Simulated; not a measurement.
Relaxation of Hf(C5H4SeMe)Cl3 (C₆H₇Cl₃HfSe) (charge 0, singlet) with RKS r2SCAN-D4/def2-SVP.

Positions (Å) and forces (eV/Å) at steps 17, 18, 19, 20, 21, 22, 23, 24, 25, 26, 27, 28, 29, 30, 31, 32, 33 of 36:

```xyz
18
step=17 energy=-110538.6039 eV
Hf    0.802   -0.118   -1.993   -0.034    0.027    0.120
C    -0.343    0.298    0.196   -0.010    0.007    0.024
Se   -2.202    0.735    0.148    0.014   -0.034    0.046
C    -2.622    0.111    1.961    0.061    0.002   -0.005
C     0.734    1.233    0.133   -0.005   -0.021   -0.020
C     1.950    0.504    0.157    0.016    0.001    0.026
C     1.636   -0.881    0.247    0.011    0.007   -0.026
C     0.222   -1.012    0.265   -0.041    0.038   -0.015
H    -3.701    0.272    2.095    0.012   -0.005    0.002
H    -2.063    0.703    2.700   -0.042   -0.053   -0.045
H    -2.396   -0.960    2.068   -0.020    0.061   -0.015
H     0.621    2.316    0.054    0.005   -0.012    0.002
H     2.953    0.928    0.101   -0.006   -0.003   -0.003
H     2.357   -1.700    0.271    0.002    0.001   -0.005
H    -0.343   -1.945    0.296    0.010    0.001    0.015
Cl    2.960    0.090   -2.940   -0.002   -0.011   -0.044
Cl   -0.511    1.596   -2.960    0.017    0.000   -0.039
Cl   -0.055   -2.169   -2.800    0.011   -0.008   -0.016
18
step=18 energy=-110538.6068 eV
Hf    0.784   -0.122   -1.976    0.008   -0.004    0.003
C    -0.324    0.340    0.221    0.012    0.028    0.005
Se   -2.176    0.804    0.168    0.008   -0.077    0.137
C    -2.632    0.080    1.938    0.108   -0.022    0.047
C     0.767    1.257    0.131   -0.038   -0.020   -0.017
C     1.971    0.509    0.150    0.023   -0.026    0.007
C     1.636   -0.870    0.261    0.019    0.009   -0.016
C     0.220   -0.979    0.299   -0.042    0.029   -0.028
H    -3.708    0.267    2.071    0.030   -0.012    0.008
H    -2.062    0.608    2.723   -0.106   -0.106   -0.156
H    -2.443   -1.006    1.981   -0.031    0.183   -0.024
H     0.670    2.339    0.041    0.006   -0.006    0.002
H     2.981    0.916    0.074   -0.017   -0.005    0.002
H     2.344   -1.701    0.286    0.001    0.007   -0.001
H    -0.359   -1.902    0.348    0.025    0.006    0.010
Cl    2.919    0.078   -2.981   -0.019    0.003    0.007
Cl   -0.542    1.572   -2.966    0.022    0.004   -0.013
Cl   -0.046   -2.190   -2.771   -0.008    0.008    0.028
18
step=19 energy=-110538.6091 eV
Hf    0.782   -0.121   -1.976    0.013    0.008    0.011
C    -0.322    0.343    0.224    0.003    0.004    0.011
Se   -2.174    0.807    0.178   -0.002   -0.032    0.073
C    -2.638    0.073    1.938    0.111   -0.040    0.031
C     0.768    1.260    0.128   -0.027   -0.006   -0.007
C     1.974    0.513    0.146    0.010   -0.025   -0.007
C     1.639   -0.866    0.258    0.011    0.016    0.008
C     0.223   -0.975    0.300   -0.029    0.029    0.000
H    -3.711    0.273    2.077    0.024   -0.005   -0.003
H    -2.059    0.582    2.726   -0.085   -0.077   -0.115
H    -2.464   -1.015    1.967   -0.026    0.136   -0.005
H     0.671    2.343    0.035    0.006   -0.008    0.007
H     2.982    0.920    0.068   -0.015   -0.003   -0.003
H     2.348   -1.697    0.284   -0.002    0.007   -0.003
H    -0.355   -1.899    0.355    0.021    0.007    0.004
Cl    2.917    0.072   -2.980   -0.007   -0.012   -0.003
Cl   -0.521    1.582   -2.981    0.003   -0.003    0.002
Cl   -0.062   -2.193   -2.745   -0.009    0.004   -0.001
18
step=20 energy=-110538.6123 eV
Hf    0.773   -0.124   -1.969   -0.001    0.007    0.017
C    -0.316    0.360    0.234    0.011    0.003    0.000
Se   -2.166    0.827    0.188    0.016    0.002    0.015
C    -2.639    0.051    1.923    0.029   -0.034    0.009
C     0.775    1.273    0.124   -0.016    0.001   -0.010
C     1.979    0.522    0.139    0.002   -0.013   -0.003
C     1.642   -0.854    0.265    0.003    0.017    0.013
C     0.226   -0.959    0.317   -0.010    0.016   -0.002
H    -3.706    0.270    2.072    0.014   -0.008    0.005
H    -2.047    0.522    2.721   -0.036   -0.025   -0.041
H    -2.489   -1.039    1.917   -0.015    0.050    0.004
H     0.682    2.355    0.024    0.004   -0.006    0.004
H     2.988    0.927    0.049   -0.005    0.002    0.000
H     2.349   -1.686    0.290   -0.002    0.003    0.001
H    -0.352   -1.881    0.384    0.009    0.000    0.001
Cl    2.906    0.037   -2.981    0.006   -0.020   -0.014
Cl   -0.502    1.592   -2.985   -0.005    0.001    0.005
Cl   -0.104   -2.191   -2.714   -0.006    0.005   -0.005
18
step=21 energy=-110538.6190 eV
Hf    0.749   -0.131   -1.946   -0.003   -0.036   -0.025
C    -0.289    0.422    0.268    0.027    0.004   -0.004
Se   -2.131    0.907    0.235   -0.001   -0.013    0.043
C    -2.656   -0.025    1.877    0.074   -0.105    0.058
C     0.810    1.319    0.107   -0.023   -0.004    0.010
C     2.007    0.555    0.116   -0.021   -0.024   -0.011
C     1.658   -0.813    0.287   -0.002    0.033   -0.014
C     0.241   -0.900    0.370    0.047   -0.018    0.015
H    -3.710    0.242    2.045    0.050   -0.024    0.007
H    -2.042    0.326    2.723   -0.104   -0.055   -0.138
H    -2.573   -1.120    1.760   -0.014    0.201    0.009
H     0.729    2.400   -0.015   -0.005   -0.011   -0.002
H     3.017    0.947   -0.006   -0.006    0.000    0.002
H     2.356   -1.652    0.319   -0.002   -0.002    0.005
H    -0.340   -1.817    0.475    0.003    0.020   -0.003
Cl    2.866   -0.102   -3.011   -0.046   -0.016    0.027
Cl   -0.461    1.623   -2.983    0.010   -0.015    0.006
Cl   -0.233   -2.182   -2.621    0.017    0.066    0.017
18
step=22 energy=-110538.6178 eV rejected
Hf    0.716   -0.137   -1.920    0.011   -0.068   -0.065
C    -0.263    0.472    0.304    0.058    0.031   -0.040
Se   -2.100    0.970    0.274   -0.005   -0.104    0.178
C    -2.668   -0.093    1.828    0.162   -0.263    0.129
C     0.838    1.359    0.096   -0.036   -0.029   -0.006
C     2.030    0.588    0.093   -0.046   -0.044    0.004
C     1.677   -0.774    0.304   -0.018    0.069   -0.010
C     0.261   -0.850    0.426    0.093   -0.045   -0.016
H    -3.708    0.217    2.022    0.124   -0.072    0.018
H    -2.032    0.146    2.710   -0.280   -0.092   -0.407
H    -2.645   -1.185    1.607   -0.002    0.532    0.083
H     0.763    2.438   -0.047   -0.014   -0.023   -0.001
H     3.040    0.972   -0.064   -0.030   -0.015    0.006
H     2.372   -1.615    0.339   -0.004   -0.005    0.008
H    -0.318   -1.764    0.566    0.008    0.052   -0.006
Cl    2.824   -0.242   -3.010   -0.115   -0.014    0.045
Cl   -0.411    1.656   -2.992    0.034   -0.048    0.032
Cl   -0.377   -2.158   -2.537    0.060    0.138    0.049
18
step=23 energy=-110538.6243 eV
Hf    0.733   -0.130   -1.932   -0.010   -0.039   -0.067
C    -0.277    0.438    0.286    0.024    0.013    0.004
Se   -2.119    0.925    0.250    0.003    0.020    0.008
C    -2.661   -0.053    1.855    0.046   -0.103    0.050
C     0.819    1.335    0.107   -0.017   -0.003    0.001
C     2.016    0.571    0.108   -0.021   -0.019   -0.005
C     1.670   -0.796    0.293   -0.009    0.039    0.015
C     0.254   -0.883    0.395    0.054   -0.026    0.000
H    -3.712    0.219    2.030    0.044   -0.023    0.001
H    -2.046    0.264    2.712   -0.077   -0.035   -0.091
H    -2.588   -1.142    1.701   -0.017    0.146    0.017
H     0.738    2.414   -0.024   -0.007   -0.006    0.002
H     3.025    0.962   -0.028   -0.003   -0.001    0.000
H     2.369   -1.634    0.325   -0.002   -0.003    0.004
H    -0.324   -1.799    0.513   -0.002    0.016   -0.002
Cl    2.841   -0.180   -3.011   -0.024   -0.012    0.018
Cl   -0.429    1.643   -2.992    0.010   -0.007    0.023
Cl   -0.309   -2.156   -2.587    0.009    0.043    0.021
18
step=24 energy=-110538.6278 eV
Hf    0.720   -0.140   -1.928    0.009    0.031    0.129
C    -0.267    0.454    0.294    0.014    0.015   -0.008
Se   -2.106    0.948    0.262    0.002   -0.004    0.018
C    -2.663   -0.080    1.830    0.024   -0.037    0.010
C     0.827    1.349    0.096    0.003   -0.020    0.009
C     2.024    0.586    0.093   -0.020   -0.001    0.008
C     1.681   -0.778    0.299   -0.010    0.019   -0.034
C     0.266   -0.865    0.411    0.034   -0.017    0.009
H    -3.714    0.190    2.009    0.010   -0.010   -0.005
H    -2.055    0.207    2.700   -0.026   -0.014   -0.031
H    -2.594   -1.161    1.644   -0.008    0.054   -0.003
H     0.744    2.428   -0.042   -0.006   -0.008   -0.004
H     3.032    0.976   -0.055   -0.005   -0.003   -0.002
H     2.380   -1.616    0.335   -0.002   -0.001    0.001
H    -0.310   -1.781    0.543   -0.001    0.015    0.006
Cl    2.828   -0.252   -3.001   -0.027   -0.019   -0.026
Cl   -0.401    1.679   -2.955    0.008   -0.022   -0.051
Cl   -0.391   -2.143   -2.535    0.001    0.023   -0.024
18
step=25 energy=-110538.6345 eV
Hf    0.702   -0.139   -1.898   -0.006    0.004   -0.200
C    -0.248    0.482    0.329    0.004    0.046   -0.005
Se   -2.084    0.986    0.293   -0.001   -0.082    0.091
C    -2.669   -0.123    1.799    0.004    0.068   -0.046
C     0.843    1.374    0.104   -0.024   -0.013   -0.010
C     2.039    0.609    0.092    0.029   -0.027   -0.009
C     1.698   -0.751    0.320    0.019    0.019   -0.033
C     0.285   -0.837    0.452   -0.009   -0.006    0.006
H    -3.720    0.140    1.976   -0.040    0.009   -0.010
H    -2.078    0.119    2.691    0.026   -0.002    0.005
H    -2.602   -1.191    1.561    0.013   -0.034   -0.041
H     0.758    2.450   -0.048   -0.002    0.007    0.002
H     3.044    0.998   -0.078    0.000   -0.003    0.005
H     2.397   -1.589    0.355    0.002    0.001    0.004
H    -0.290   -1.751    0.600    0.000    0.006    0.016
Cl    2.765   -0.374   -3.046   -0.062    0.006    0.101
Cl   -0.345    1.689   -2.994    0.033   -0.043    0.060
Cl   -0.495   -2.092   -2.510    0.011    0.044    0.064
18
step=26 energy=-110538.6438 eV
Hf    0.665   -0.135   -1.881    0.067   -0.048   -0.114
C    -0.223    0.517    0.360    0.004    0.037   -0.033
Se   -2.056    1.028    0.334   -0.051   -0.154    0.189
C    -2.679   -0.178    1.756    0.109    0.053   -0.075
C     0.863    1.403    0.097   -0.030   -0.024   -0.037
C     2.058    0.637    0.066    0.008   -0.042    0.001
C     1.721   -0.720    0.320   -0.005    0.034   -0.011
C     0.311   -0.803    0.490    0.006    0.007   -0.011
H    -3.729    0.085    1.936   -0.058    0.026   -0.024
H    -2.098   -0.004    2.673   -0.005   -0.024   -0.082
H    -2.623   -1.231    1.444    0.020    0.068   -0.018
H     0.778    2.478   -0.067   -0.002    0.005    0.001
H     3.060    1.023   -0.131   -0.029   -0.019    0.000
H     2.420   -1.558    0.354    0.000    0.004   -0.006
H    -0.261   -1.714    0.668    0.018    0.029    0.007
Cl    2.729   -0.512   -3.006   -0.188    0.020    0.086
Cl   -0.287    1.732   -3.009    0.056   -0.104    0.081
Cl   -0.652   -2.048   -2.404    0.083    0.132    0.044
18
step=27 energy=-110538.6491 eV
Hf    0.653   -0.141   -1.865    0.040   -0.069   -0.119
C    -0.211    0.540    0.376    0.026    0.039   -0.011
Se   -2.041    1.056    0.358   -0.060   -0.189    0.226
C    -2.682   -0.210    1.724    0.176   -0.012   -0.080
C     0.875    1.422    0.089   -0.039   -0.038   -0.008
C     2.069    0.653    0.056   -0.007   -0.054   -0.003
C     1.732   -0.700    0.330   -0.008    0.034   -0.016
C     0.323   -0.778    0.517    0.015    0.014   -0.020
H    -3.728    0.061    1.916   -0.034    0.016   -0.022
H    -2.096   -0.087    2.651   -0.066   -0.034   -0.179
H    -2.640   -1.250    1.357    0.013    0.192    0.040
H     0.790    2.495   -0.088   -0.002   -0.008   -0.002
H     3.069    1.035   -0.157   -0.036   -0.022    0.002
H     2.430   -1.539    0.366    0.001    0.003   -0.002
H    -0.248   -1.687    0.715    0.027    0.040    0.001
Cl    2.690   -0.593   -3.015   -0.197    0.042    0.108
Cl   -0.264    1.749   -2.981    0.052   -0.106    0.032
Cl   -0.722   -2.026   -2.350    0.100    0.153    0.052
18
step=28 energy=-110538.6578 eV
Hf    0.633   -0.142   -1.841    0.024   -0.067   -0.106
C    -0.195    0.570    0.399    0.048    0.032   -0.005
Se   -2.022    1.095    0.399   -0.056   -0.216    0.247
C    -2.681   -0.246    1.684    0.230   -0.124   -0.086
C     0.892    1.442    0.084   -0.059   -0.041   -0.003
C     2.081    0.666    0.044   -0.022   -0.070    0.015
C     1.740   -0.682    0.339   -0.018    0.056    0.001
C     0.333   -0.750    0.550    0.037    0.031    0.002
H    -3.723    0.036    1.895    0.022   -0.019   -0.011
H    -2.085   -0.197    2.617   -0.164   -0.027   -0.311
H    -2.660   -1.264    1.242    0.005    0.363    0.146
H     0.811    2.513   -0.106   -0.001   -0.018    0.000
H     3.080    1.039   -0.191   -0.040   -0.022    0.006
H     2.433   -1.524    0.373   -0.001    0.003    0.000
H    -0.239   -1.652    0.770    0.035    0.049   -0.005
Cl    2.645   -0.650   -3.004   -0.149    0.018    0.072
Cl   -0.246    1.743   -2.989    0.025   -0.057    0.016
Cl   -0.798   -1.998   -2.264    0.083    0.109    0.024
18
step=29 energy=-110538.6735 eV
Hf    0.609   -0.150   -1.829    0.041    0.155    0.101
C    -0.183    0.620    0.432   -0.111   -0.031    0.103
Se   -2.000    1.186    0.570    0.076   -0.135   -0.045
C    -2.683   -0.306    1.642    0.112    0.170   -0.107
C     0.899    1.472    0.059   -0.047    0.000    0.022
C     2.082    0.685    0.019   -0.007   -0.012   -0.004
C     1.740   -0.650    0.355    0.025    0.028   -0.013
C     0.340   -0.698    0.604   -0.081    0.024    0.003
H    -3.719   -0.050    1.905    0.035    0.030   -0.039
H    -2.079   -0.386    2.551    0.021   -0.065    0.115
H    -2.671   -1.242    1.073   -0.004   -0.047   -0.085
H     0.824    2.538   -0.153    0.013    0.014   -0.008
H     3.079    1.043   -0.237    0.026    0.017   -0.044
H     2.427   -1.497    0.400   -0.007    0.008   -0.008
H    -0.226   -1.584    0.887   -0.012   -0.011   -0.039
Cl    2.565   -0.768   -2.996    0.074   -0.059   -0.014
Cl   -0.129    1.738   -3.061   -0.053   -0.033    0.036
Cl   -0.876   -1.950   -2.219   -0.102   -0.053    0.028
18
step=30 energy=-110538.6926 eV
Hf    0.589   -0.144   -1.803   -0.030    0.092    0.161
C    -0.174    0.648    0.468   -0.105    0.078   -0.069
Se   -1.988    1.213    0.591    0.099   -0.211    0.045
C    -2.649   -0.338    1.587   -0.058    0.202   -0.072
C     0.904    1.491    0.067   -0.038   -0.010    0.004
C     2.083    0.698    0.016    0.024   -0.014    0.013
C     1.739   -0.631    0.373    0.012   -0.002   -0.041
C     0.342   -0.670    0.641   -0.002    0.004   -0.040
H    -3.688   -0.107    1.863    0.043   -0.012   -0.041
H    -2.047   -0.460    2.494    0.035   -0.045    0.080
H    -2.624   -1.243    0.968   -0.008   -0.025   -0.073
H     0.828    2.554   -0.160    0.016    0.025    0.002
H     3.076    1.048   -0.266    0.023    0.012   -0.018
H     2.421   -1.481    0.408    0.006   -0.001    0.004
H    -0.231   -1.554    0.920    0.018   -0.015    0.006
Cl    2.509   -0.871   -2.968    0.060   -0.042   -0.022
Cl   -0.114    1.739   -3.061   -0.030   -0.015    0.025
Cl   -0.977   -1.892   -2.138   -0.064   -0.022    0.036
18
step=31 energy=-110538.7117 eV
Hf    0.569   -0.142   -1.772   -0.112   -0.039    0.105
C    -0.145    0.667    0.489   -0.103    0.031    0.021
Se   -1.958    1.219    0.619   -0.020   -0.094    0.073
C    -2.655   -0.369    1.527    0.100    0.031   -0.076
C     0.926    1.509    0.067   -0.026   -0.007    0.001
C     2.105    0.717    0.002    0.007   -0.015    0.014
C     1.768   -0.609    0.373   -0.004   -0.007    0.025
C     0.375   -0.648    0.668    0.092   -0.002   -0.043
H    -3.694   -0.138    1.802    0.037    0.013   -0.053
H    -2.069   -0.554    2.441   -0.041   -0.014   -0.063
H    -2.633   -1.239    0.851   -0.003    0.081    0.053
H     0.846    2.571   -0.165    0.011    0.008   -0.007
H     3.094    1.066   -0.299   -0.008    0.000   -0.010
H     2.450   -1.460    0.404    0.008   -0.001   -0.003
H    -0.194   -1.531    0.957    0.021   -0.010    0.013
Cl    2.457   -0.968   -2.937   -0.027   -0.009   -0.025
Cl   -0.141    1.737   -3.029    0.011   -0.004   -0.017
Cl   -1.099   -1.828   -1.999    0.056    0.037   -0.008
18
step=32 energy=-110538.7188 eV
Hf    0.506   -0.142   -1.700   -0.017   -0.204   -0.341
C    -0.111    0.703    0.557    0.013    0.064   -0.014
Se   -1.917    1.254    0.688   -0.119   -0.197    0.143
C    -2.640   -0.408    1.440    0.144   -0.115   -0.071
C     0.948    1.537    0.086   -0.011   -0.021   -0.003
C     2.124    0.741   -0.006    0.011   -0.033    0.034
C     1.796   -0.578    0.398   -0.013    0.008   -0.002
C     0.412   -0.610    0.739    0.131   -0.031   -0.055
H    -3.687   -0.193    1.697    0.015    0.008   -0.044
H    -2.090   -0.679    2.363   -0.122    0.080   -0.282
H    -2.599   -1.217    0.682    0.017    0.252    0.250
H     0.863    2.595   -0.164    0.004   -0.006   -0.007
H     3.103    1.082   -0.352   -0.064   -0.022    0.024
H     2.476   -1.431    0.414    0.006   -0.004    0.004
H    -0.153   -1.489    1.046    0.031   -0.010    0.040
Cl    2.301   -1.082   -2.955   -0.150    0.090    0.182
Cl   -0.122    1.719   -3.031   -0.011   -0.011    0.064
Cl   -1.210   -1.799   -1.901    0.134    0.151    0.079
18
step=33 energy=-110538.7269 eV
Hf    0.482   -0.141   -1.705    0.135   -0.034    0.086
C    -0.101    0.706    0.565    0.003    0.054   -0.079
Se   -1.904    1.271    0.724   -0.073   -0.242    0.110
C    -2.638   -0.411    1.414    0.099   -0.047   -0.046
C     0.953    1.535    0.077   -0.007   -0.031    0.009
C     2.127    0.737   -0.025   -0.017   -0.014    0.014
C     1.801   -0.581    0.383   -0.052    0.023    0.013
C     0.422   -0.609    0.741    0.097   -0.020   -0.012
H    -3.694   -0.206    1.642    0.024   -0.003   -0.037
H    -2.116   -0.699    2.346   -0.090    0.060   -0.223
H    -2.569   -1.203    0.642    0.004    0.223    0.213
H     0.868    2.593   -0.175    0.004   -0.008   -0.002
H     3.102    1.075   -0.382   -0.045   -0.016    0.010
H     2.481   -1.435    0.395   -0.008    0.003   -0.006
H    -0.137   -1.485    1.068    0.033    0.009    0.012
Cl    2.308   -1.093   -2.891   -0.131    0.046   -0.004
Cl   -0.158    1.746   -2.994   -0.008   -0.053   -0.015
Cl   -1.228   -1.799   -1.825    0.031    0.048   -0.042
```

In the def2 sets Hf takes a core potential; there is no spin–orbit coupling.

Cost: the r2SCAN-D4/def2-SVP relaxation behind this (18 atoms in its input) took 3.1 min of wall time on one NVIDIA H100 GPU, with 2 threads of AMD EPYC 7R13. The command was `dft run in.yaml --threads 2 --pin off --events-out ev --progress --plain --max-ram 32768MiB --backend cuda --devices 0, --max-vram 18GiB`. The host and GPU were shared, so the time is rough. The program was a development build.
